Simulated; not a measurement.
A nudged elastic band was laid between two geometries of BFH2O2 + H2 (8 atoms, charge 0, multiplicity 1).

Level of theory: RKS CAM-B3LYP-D4/def2-SVP.

- movable images: 5
- climbing image: yes
- spring: 5.0 eV/Å²
- optimiser: quadratic models (default)
- start path: through a guess of the saddle point
- force threshold: 0.05 eV/Å
- iteration limit: 60
- end points: relaxed

First end point:

```xyz
8
Properties=species:S:1:pos:R:3
B -0.149 -0.667 -0.129
O 0.021 -0.348 1.180
H -0.809 -0.213 1.651
O 0.900 -0.905 -0.940
H 1.747 -0.826 -0.486
F -1.374 -0.751 -0.642
H 0.213 2.900 1.419
H 0.262 2.139 1.368
```

Last end point:

```xyz
8
Properties=species:S:1:pos:R:3
B 0.047 0.358 -0.372
O 0.046 0.118 1.829
H -0.905 0.006 1.967
O 1.254 -0.145 -0.703
H 1.249 -1.109 -0.758
F -1.047 -0.426 -0.439
H -0.095 1.554 -0.329
H 0.261 0.973 2.226
```

Question: What changes between the two ends?

Answer: Bonds broken: B1–O2, H7–H8. Bonds formed: B1–H7, O2–H8. BFH2O2 + H2 becomes BFH2O + H2O.

Question: What energy profile does the band end with?

Answer: The forces met the threshold. The highest image is number 4 of 0 to 6, 2.15 eV above the first end and 1.13 eV above the last; the last end lies 1.02 eV above the first. Neighbouring images differ by up to 2.1 eV, so the band resolves the path poorly. A vibrational analysis at the climbing image gives one clearly imaginary mode, 1470i cm⁻¹: a first-order saddle point. The orbitals stay closed-shell, which can raise the energy where a bond breaks towards radicals; this wasn't checked here.

```json
{"image": "0", "path coordinate (Å)": "0.00", "energy (eV)": "0.00", "B1–O2 (Å)": "1.36", "H7–H8 (Å)": "0.76", "B1–H7 (Å)": "3.91"}
{"image": "1", "path coordinate (Å)": "1.48", "energy (eV)": "0.02", "B1–O2 (Å)": "1.36", "H7–H8 (Å)": "0.76", "B1–H7 (Å)": "3.50"}
{"image": "2", "path coordinate (Å)": "2.97", "energy (eV)": "0.04", "B1–O2 (Å)": "1.35", "H7–H8 (Å)": "0.76", "B1–H7 (Å)": "3.39"}
{"image": "3", "path coordinate (Å)": "4.45", "energy (eV)": "0.06", "B1–O2 (Å)": "1.35", "H7–H8 (Å)": "0.76", "B1–H7 (Å)": "2.87"}
{"image": "4", "path coordinate (Å)": "5.93", "energy (eV)": "2.15", "B1–O2 (Å)": "1.54", "H7–H8 (Å)": "1.07", "B1–H7 (Å)": "1.42"}
{"image": "5", "path coordinate (Å)": "7.34", "energy (eV)": "1.07", "B1–O2 (Å)": "2.04", "H7–H8 (Å)": "2.26", "B1–H7 (Å)": "1.22"}
{"image": "6", "path coordinate (Å)": "8.75", "energy (eV)": "1.02", "B1–O2 (Å)": "2.21", "H7–H8 (Å)": "2.64", "B1–H7 (Å)": "1.21"}
```

Question: What is the geometry of the highest image?

Answer: 
```xyz
8
Properties=species:S:1:pos:R:3
B 0.114 0.139 0.173
O -0.122 -0.117 1.678
H -1.072 -0.242 1.830
O 1.223 -0.512 -0.290
H 1.241 -0.576 -1.251
F -1.051 0.095 -0.524
H 0.367 1.507 0.439
H 0.111 1.034 1.365
```

The band took 54 iterations and about 6 core-minutes.

The run took 3.2 min on 2 threads of Intel(R) Xeon(R) 6975P-C (Granite Rapids) (shared host), peak memory 0.17 GiB.
